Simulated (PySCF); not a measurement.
## ¹⁹F chemical shifts

How the numbers were obtained: geometry from GFN2-xTB, shieldings: GIAO PBE0/pcSseg-1, in PySCF 2.14.0 with density-fitted response routines (one computed conformer, isolated molecule, relativity neglected, one averaged value for each set of equivalent atoms).

Shieldings were converted by a linear fit to measured shifts: ¹⁹F: δ = 146.13 − 0.903σ +14.6 on sp3 carbon (rms 6.0 ppm, 223 shifts, 7.0 ppm with the 5 outliers that the fit left out vs CFCl3, solution or neat liquid). A few per cent of atoms miss by over 2 rms, more outside the fitted compound classes.

Task: Give the ¹⁹F shifts of `FC(=C=S)[SiH2]C(F)F`, `C#C/C=C(\COC)[C@H](F)Cl`.

Result: 
```
                                          compound                         environment  δ (ppm)
[F:1][C:2](=[C:3]=[S:4])[SiH2:5][CH:6]([F:7])[F:8]  F7/8: fluorine of a CF2 group (×2)   -130.3
[F:1][C:2](=[C:3]=[S:4])[SiH2:5][CH:6]([F:7])[F:8]                F1: vinylic fluorine   -311.9
                           C#C/C=C(\COC)[C@H](F)Cl           fluorine on an sp3 carbon   -148.3
```

Task: Order these by ¹⁹F shift, lowest first.
A. C=C(COC)[C@@H](F)Cl
B. C#C[Si@H](S)C(F)(F)F
C. FC(F)(F)C#C[SiH2]S

Result: A (-147.8 ppm, fluorine on an sp3 carbon), B (-62.4 ppm, fluorine of a CF3 group), C (-50.2 ppm, fluorine of a CF3 group).

Timing: 5 timed runs behind this (PBE0/pcSseg-1 NMR shielding; inputs of 11 to 18 atoms) needed 28 s to 1.7 min of wall time each (median 49 s), on one thread of Arm Neoverse N1 or Arm Neoverse V1. The hosts were shared with other jobs.
